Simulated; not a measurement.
[Cu(II)A2B2]: gap (eV) at several levels, gas phase, relaxed structures. HOMO and LUMO are taken over both spins. Names give formal oxidation states. The structures are stationary points that may keep the symmetry of their start.

| species | state | geometry | PBE-D4/def2-SVP | PBE-D4/def2-TZVP | r2SCAN-D4/def2-TZVP | PBE0-D4/def2-SVP | PBE0-D4/def2-TZVP |
| --- | --- | --- | --- | --- | --- | --- | --- |
| cis-Cu(H2O)2Cl2 (CuCl2O2H4) | doublet | PBE-D4/def2-SVP | 0.88 | 0.90 | 1.47 | 3.71 | 3.88 |
| cis-Cu(NH3)2Cl2 (CuN2Cl2H6) | doublet | r2SCAN-D4/def2-SVP | 0.85 | 0.85 | 1.41 | 3.67 | 3.80 |
| CuBr2(NCMe)2 (C4H6Br2CuN2) | doublet | PBE-D4/def2-SVP | 0.62 | 0.65 | 0.92 | 2.61 | 2.70 |
| Cu(NH3)2(NCS)2 (C2H6CuN4S2) | doublet | r2SCAN-D4/def2-SVP | 0.57 | 0.57 | 0.89 | 2.44 | 2.48 |
| trans-Cu(OH)2(SMe2)2 (C4H14CuO2S2) | doublet | PBE-D4/def2-SVP | 0.73 | 0.73 | 1.25 | 3.55 | 3.60 |

Over the 5 species that have every level, the mean is 0.73 at PBE-D4/def2-SVP, 0.74 at PBE-D4/def2-TZVP, 1.19 at r2SCAN-D4/def2-TZVP, 3.20 at PBE0-D4/def2-SVP, 3.29 at PBE0-D4/def2-TZVP. Orbital gaps grow with the share of exact exchange and aren't one observable across functionals.

Run times: 42 timed runs behind this (inputs of 9 to 23 atoms) needed 2.2 s to 3 min of wall time each (median 11 s), on 2 to 4 threads of various AMD EPYC and Arm Neoverse processors, plus one NVIDIA H100 GPU for 10 of the runs. The hosts and some GPUs were shared with other jobs. The program was a development build.
